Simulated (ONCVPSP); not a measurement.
germanium: ONCV pseudisation with PBEsol, scalar-relativistic reference atom.

Input for ONCVPSP 4.0.1:

```
# ATOM AND REFERENCE CONFIGURATION
# atsym  z   nc   nv     iexc    psfile
  Ge 32.00    6    2  -116133      upf
#
#   n    l    f
    1    0    2.00
    2    0    2.00
    2    1    6.00
    3    0    2.00
    3    1    6.00
    3    2   10.00
    4    0    2.00
    4    1    1.00
#
# PSEUDOPOTENTIAL AND OPTIMIZATION
# lmax
    1
#
#   l,   rc,      ep,       ncon, nbas, qcut
    0    1.40    0.00    4    8    5.50
    1    2.10    0.00    4    7    3.50
#
# LOCAL POTENTIAL
# lloc, lpopt,  rc(5),   dvloc0
    4    5    1.35    6.00
#
# VANDERBILT-KLEINMAN-BYLANDER PROJECTORs
# l, nproj, debl
    0    2    3.40
    1    2    2.70
#
# MODEL CORE CHARGE
# icmod, fcfact, rcfact
    3    2.50    1.50
#
# LOG DERIVATIVE ANALYSIS
# epsh1, epsh2, depsh
   -2.00    5.00    0.02
#
# OUTPUT GRID
# rlmax, drl
    6.00    0.01
#
# TEST CONFIGURATIONS
# ncnf
    4
# nvcnf
#   n    l    f
    2
    4    0    2.00
    4    1    2.00
#
    2
    4    0    2.00
    4    1    0.00
#
    2
    4    0    1.00
    4    1    0.00
#
    2
    4    0    1.00
    4    1    3.00
#
```

Command:

```bash
oncvpsp.x < Ge.dat > Ge.out
```

Resulting log (shortened: citation, most of the input echo, consistency checks and plot data are left out):

```
ONCVPSP  (Optimized Norm-Conservinng Vanderbilt PSeudopotential)
scalar-relativistic version 4.0.1

#   n    l    f        energy (Ha)
    1    0    2.00    -4.0281482E+02
    2    0    2.00    -5.0702734E+01
    2    1    6.00    -4.4361696E+01
    3    0    2.00    -6.5105515E+00
    3    1    6.00    -4.5742337E+00
    3    2   10.00    -1.4088915E+00
    4    0    2.00    -7.3106627E-01
    4    1    1.00    -4.1368296E-01

Reference configufation results
  iterations    26
  all-electron total energy (Ha)   -2.09702014D+03

Begin loop to  construct optimized pseudo wave functions
and semi-local pseudopoentials for all angular momenta

   Wellstate for l =  0  n =  6
     eigenvalue =   2.6689
     asymptotic potential =   3.1689
     half-point radius =  3.0199

Calculating optimized projector #   1

 for l=   0

    Fraction of norm inside rc  0.189475
    Optimizing pswf for qcut=   5.51 a_B^-1,  ecut=  15.18 Ha
    Residual kinetic energy error=  7.09D-04 Ha

    Energy error per electron        Cutoff
         Ha          eV             Ha
         0.01000     0.27211        5.80
         0.00100     0.02721        9.99
         0.00010     0.00272       80.02
         0.00001     0.00027       97.42

Calculating optimized projector #   2

 for l=   0

    Fraction of norm inside rc  0.076687
    Optimizing pswf for qcut=   5.51 a_B^-1,  ecut=  15.18 Ha
    Residual kinetic energy error=  1.19D-03 Ha

    Energy error per electron        Cutoff
         Ha          eV             Ha
         0.01000     0.27211       11.09
         0.00100     0.02721       15.47
         0.00010     0.00272       41.09
         0.00001     0.00027      116.34

   Wellstate for l =  1  n =  6
     eigenvalue =   2.2863
     asymptotic potential =   2.7863
     half-point radius =  3.6025

Calculating optimized projector #   1

 for l=   1

    Fraction of norm inside rc  0.366484
    Optimizing pswf for qcut=   3.49 a_B^-1,  ecut=   6.09 Ha
    Residual kinetic energy error=  9.34D-04 Ha

    Energy error per electron        Cutoff
         Ha          eV             Ha
         0.01000     0.27211        2.04
         0.00100     0.02721        5.89
         0.00010     0.00272       26.18
         0.00001     0.00027       33.15

Calculating optimized projector #   2

 for l=   1

    Fraction of norm inside rc  0.124854
    Optimizing pswf for qcut=   3.49 a_B^-1,  ecut=   6.09 Ha
    Residual kinetic energy error=  2.03D-02 Ha

    Energy error per electron        Cutoff
         Ha          eV             Ha
         0.01000     0.27211        7.23
         0.00100     0.02721       16.34
         0.00010     0.00272       36.41
         0.00001     0.00027       43.05

Construct Vanderbilt / Kleinmman-Bylander projectors

B matrix Hermiticity error, ll=   0
   1   2   -2.0077E-04

  Orthonormal projector coefficients -1.0486E+01  1.7674E+00

B matrix Hermiticity error, ll=   1
   1   2   -1.2632E-04

  Orthonormal projector coefficients  2.2418E+00  9.5536E-01

Model core correction analysis
  based on d2Exc/dn_idn_j

d2excae - all-electron derivatives

   -3.728801D-02   -3.252982D-02
   -3.252560D-02   -3.578056D-02

d2excps - pseudofunction derivatives with no core correction

   -4.931881D-02   -3.832514D-02
   -3.832621D-02   -3.848357D-02

rms 2nd derivative error    7.404038E-03

rmatch, rhocmatch    1.5295    0.6563

Teter function model core charge with specified parameters

d2excps - pseudofunction derivatives with core correction

   -3.768568D-02   -3.179810D-02
   -3.179447D-02   -3.459479D-02

rms 2nd derivative error    8.115040E-04

Pseudoatom total energy   -3.571064

Diagnostic tests using Vanderbilt-Kleinman-Bylander pseudopotentials
  1 or more projectors used as specified by nproj input data

   l    rcore       rmatch      e in        delta e   norm test  slope test

   0   1.4065956   1.4493029  -0.7310663   0.0000010   1.0000694   1.0000561
run_diag: lschvkbbe ERROR   2   1   0  60  2.66893373E+00  2.35204036E+00
   0   1.4065956   1.4493029   2.6689337  -0.3168934   0.2525163   0.3287082

   1   2.1000709   2.1638337  -0.4136830  -0.0000003   1.0000225   1.0000572
   1   2.1000709   2.1638337   2.2863170   0.0000262   1.0001943   1.0001943

 Testing for bound ghosts
   n   l    E NL Schr. Eq   E Basis Diag.   E Cutoff

       0                       -5.210576    131.19  WARNING - GHOST(-)
   1   0       -0.731065       -0.709597    131.19

   2   1       -0.413683       -0.409859     50.07

 Testing for highly-localized positive-energy ghosts
       l    <radius>/rc     E Basis Diag.   E Cutoff

Test configuration 0

   n   l     f        eae           eps        diff
   1   0  2.0000 -402.81481964
   2   0  2.0000  -50.70273372
   2   1  6.0000  -44.36169648
   3   0  2.0000   -6.51055147
   3   1  6.0000   -4.57423367
   3   2 10.0000   -1.40889149
   4   0  2.0000   -0.73106627   -0.73106529    9.80D-07
   4   1  1.0000   -0.41368296   -0.41368331   -3.46D-07

    Total energies and differences
      AE_ref= -2.09702014D+03  AE_tst= -2.09702014D+03  dif=  0.00D+00
      PS_ref= -3.57106436D+00  PS_tst= -3.57106436D+00  dif= -1.33D-15
      PSP excitation error=  1.33D-15

Test configuration 1

   n   l     f        eae           eps        diff
   1   0  2.0000 -402.47925915
   2   0  2.0000  -50.36994596
   2   1  6.0000  -44.02854919
   3   0  2.0000   -6.17815540
   3   1  6.0000   -4.24181632
   3   2 10.0000   -1.07721084
   4   0  2.0000   -0.43157489   -0.43068963    8.85D-04
   4   1  2.0000   -0.14321623   -0.14286403    3.52D-04

    Total energies and differences
      AE_ref= -2.09702014D+03  AE_tst= -2.09729404D+03  dif= -2.74D-01
      PS_ref= -3.57106436D+00  PS_tst= -3.84465589D+00  dif= -2.74D-01
      PSP excitation error= -3.10D-04

Test configuration 2

   n   l     f        eae           eps        diff
   1   0  2.0000 -403.22436181
   2   0  2.0000  -51.10592045
   2   1  6.0000  -44.76566347
   3   0  2.0000   -6.91266269
   3   1  6.0000   -4.97630339
   3   2 10.0000   -1.80910453
   4   0  2.0000   -1.07613442   -1.08076821   -4.63D-03

    Total energies and differences
      AE_ref= -2.09702014D+03  AE_tst= -2.09645239D+03  dif=  5.68D-01
      PS_ref= -3.57106436D+00  PS_tst= -3.00168460D+00  dif=  5.69D-01
      PSP excitation error= -1.63D-03

Test configuration 3

   n   l     f        eae           eps        diff
   1   0  2.0000 -403.75293915
   2   0  2.0000  -51.62171909
   2   1  6.0000  -45.28256486
   3   0  2.0000   -7.42891696
   3   1  6.0000   -5.49206982
   3   2 10.0000   -2.31953567
   4   0  1.0000   -1.48424128   -1.49889585   -1.47D-02

    Total energies and differences
      AE_ref= -2.09702014D+03  AE_tst= -2.09517392D+03  dif=  1.85D+00
      PS_ref= -3.57106436D+00  PS_tst= -1.71367571D+00  dif=  1.86D+00
      PSP excitation error= -1.12D-02

Test configuration 4

   n   l     f        eae           eps        diff
   1   0  2.0000 -402.54582572
   2   0  2.0000  -50.43387774
   2   1  6.0000  -44.09247736
   3   0  2.0000   -6.24414314
   3   1  6.0000   -4.30760385
   3   2 10.0000   -1.14115870
   4   0  1.0000   -0.46671607   -0.46655067    1.65D-04
   4   1  3.0000   -0.16862105   -0.16855866    6.24D-05

    Total energies and differences
      AE_ref= -2.09702014D+03  AE_tst= -2.09700073D+03  dif=  1.94D-02
      PS_ref= -3.57106436D+00  PS_tst= -3.55163239D+00  dif=  1.94D-02
      PSP excitation error= -3.01D-05
```

Note: ghosts flagged at negative energy: s at -141.8 eV; no localised positive-energy state flagged. A true bound ghost makes a file unfit for plane-wave use.

The run took about 2.9 s on one core of a shared server CPU.
